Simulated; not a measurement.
Reactions of `B[SiH2][SiH](N)F`.

Computed with an electronic-structure code on PBE0-D4/def2-TZVP structures; ΔE is electronic, products minus reactants. CCSD(T)/CBS adds triple-zeta CCSD(T) − MP2 to the extrapolated MP2 energy (def2 sets, frozen cores). This one scheme is used for every species. DFT in def2-TZVPP. def2 core potentials past Kr. For Te outer-core shells are correlated without core-valence functions, which leaves a few kJ/mol of doubt a bond. One conformer a species, not always the lowest. Close contacts that the SMILES don't draw, and that count in the energies: H···Al 1.99 Å in `B[NH][AlH][Cl]`; O···B 1.75 Å in `BC(C)=O`.

```tsv
reaction	r2SCAN-D4 (kcal/mol)	CCSD(T)/CBS(def2) (kcal/mol)
`B[SiH2][SiH](N)F` + `C=N` → `B[SiH2]N=C` + `N[SiH2]F`	-5.8	-7.7
`B[SiH2][SiH](N)F` + `B[Te]C` → `C[Te][SiH](N)F` + `B[SiH2]B`	12.2	11.2
`B[SiH2][SiH](N)F` + `[SiH3]P` → `N[SiH](F)P` + `B[SiH2][SiH3]`	-2.9	-3.0
`B[SiH2][SiH](N)F` + `N[Si](N)(Cl)Cl` → `N[SiH](F)[Si](N)(Cl)Cl` + `B[SiH2]N`	11.8	10.4
`B[SiH2][SiH](N)F` + `CS[SiH](N)Cl` → `N[Si@H](F)S[Si@@H](N)Cl` + `B[SiH2]C`	-27.9	-28.6
`B[SiH2][SiH](N)F` + `NC(O)O` → `B[SiH2]C(N)O` + `N[SiH](O)F`	-21.1	-24.2
`B[SiH2][SiH](N)F` + `FCC[SiH3]` → `B[SiH2]CF` + `N[SiH](F)C[SiH3]`	-4.8	-6.3
`B[SiH2][SiH](N)F` + SiH₄ → `N[SiH](F)[SiH2][SiH3]` + BH₃	-2.6	-3.7
`B[SiH2][SiH](N)F` + `[SiH3][NH][AlH][Cl]` → `N[SiH](F)[SiH2][SiH3]` + `B[NH][AlH][Cl]`	-24.2	-22.2
`B[SiH2][SiH](N)F` + `CC(=O)F` → `BC(C)=O` + `N[SiH](F)[SiH2]F`	-27.6	-30.5
```

Largest T1 diagnostic: 0.017, for `BC(C)=O`.

Wall-clock times of runs on species here (4 to 13 atoms): PBE0-D4/def2-TZVPP single point (30 runs), 0.45 to 14 s each on 2 to 4 threads, plus one NVIDIA H100 GPU for 2 of the runs; PBE0-D4/def2-TZVP vibrational analysis (23 runs), 3.5 s to 4.5 min each on 2 to 4 threads. They ran on various AMD EPYC, Arm Neoverse and Intel Xeon processors (where recorded). Some hosts and some GPUs were shared, so the times are rough. The program was a development build.
